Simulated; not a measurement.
No2+, 100 electrons, occupied as [Xe] 4f14 5d10 5f14 6p6 6d2 (not the ground configuration). Calculated with a radial shooting solver on a logarithmic mesh with Libxc functionals: Dirac Kohn-Sham, XLYP, spin-unpolarised, spherical densities, finite nucleus; open shells fill j = l - 1/2 first; Fermi nuclear charge, rms radius 5.9 fm (estimated from 0.836 A^(1/3) + 0.57 fm).

Unscreened Slater integrals over Kohn-Sham orbitals (eV). Large and small components are both included. Empty in this configuration: 6s1/2.

integral          value
F0(6d3/2,6d3/2)  10.590
F2(6d3/2,6d3/2)  5.5639
F0(6d3/2,5f7/2)  13.249
F2(6d3/2,5f7/2)  4.0838
G3(6d3/2,5f7/2)  1.6473
G5(6d3/2,5f7/2)  1.2440
F0(6d3/2,5f5/2)  13.302
F2(6d3/2,5f5/2)  3.9729
G1(6d3/2,5f5/2)  1.9806
G3(6d3/2,5f5/2)  1.5251
F0(6d3/2,6p3/2)  12.305
F2(6d3/2,6p3/2)  5.9595
G1(6d3/2,6p3/2)  6.8831
G3(6d3/2,6p3/2)  4.2695
F0(6d3/2,6s1/2)  13.048
G2(6d3/2,6s1/2)  3.0447
F0(5f7/2,5f7/2)  24.213
F2(5f7/2,5f7/2)  11.982
F4(5f7/2,5f7/2)  7.8238
F6(5f7/2,5f7/2)  5.7470
F0(5f7/2,5f5/2)  24.580
F2(5f7/2,5f5/2)  12.173
F4(5f7/2,5f5/2)  7.9550
G2(5f7/2,5f5/2)  12.150
G4(5f7/2,5f5/2)  7.9427
G6(5f7/2,5f5/2)  5.8374
F0(5f7/2,6p3/2)  17.937
F2(5f7/2,6p3/2)  7.4567
G2(5f7/2,6p3/2)  4.4356
G4(5f7/2,6p3/2)  3.3253
F0(5f7/2,6s1/2)  21.813
G3(5f7/2,6s1/2)  6.6315
F0(5f5/2,5f5/2)  24.963
F2(5f5/2,5f5/2)  12.385
F4(5f5/2,5f5/2)  8.1027
F0(5f5/2,6p3/2)  18.069
F2(5f5/2,6p3/2)  7.3584
G2(5f5/2,6p3/2)  4.1944
G4(5f5/2,6p3/2)  3.1729
F0(5f5/2,6s1/2)  22.056
G3(5f5/2,6s1/2)  6.4898
F0(6p3/2,6p3/2)  15.504
F2(6p3/2,6p3/2)  8.4692
F0(6p3/2,6s1/2)  17.348
G1(6p3/2,6s1/2)  9.7077
F0(6s1/2,6s1/2)  20.486

The run behind this needed 0.27 s on one thread (processor not recorded).
